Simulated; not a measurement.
All-electron atom: Md3+ in [Hg] 5f(5/2: 6, 7/2: 7) 6p(1/2: 2, 3/2: 3) (not the ground configuration). Method: Dirac Kohn-Sham, BLYP, spin-unpolarised, spherical densities, finite nucleus; Fermi nuclear charge, rms radius 5.89 fm (estimated from 0.836 A^(1/3) + 0.57 fm); computed with a radial shooting solver on a logarithmic mesh with Libxc functionals.

Radial electron density D(r) = 4 pi r^2 rho(r):

r (bohr),D(r) (e/bohr)
0.0004967,16.22
0.0006678,23.72
0.0008907,33.80
0.001198,47.72
0.00161,65.80
0.002147,87.36
0.002887,112.5
0.003882,137.5
0.005219,157.5
0.00696,166.4
0.009358,161.8
0.01258,148.9
0.01678,144.1
0.02256,161.8
0.03033,191.8
0.04046,197.4
0.05439,171.3
0.07313,168.5
0.09832,197.4
0.1311,173.0
0.1763,130.1
0.237,147.9
0.3162,120.5
0.4251,62.31
0.5715,53.36
0.7622,43.20
1.025,25.47
1.378,13.49
1.852,5.210
2.471,1.226
3.322,0.1401
4.466,0.006439

D(r) has 4 maxima, at r = 0.00730, 0.0365, 0.103, 0.251 bohr, and minima at 0.0157, 0.0643, 0.181 bohr, inside which lie 2.13, 10.76, 30.27 electrons.

Timing: the run behind this took 0.22 s (wall time) on one thread (processor not recorded).
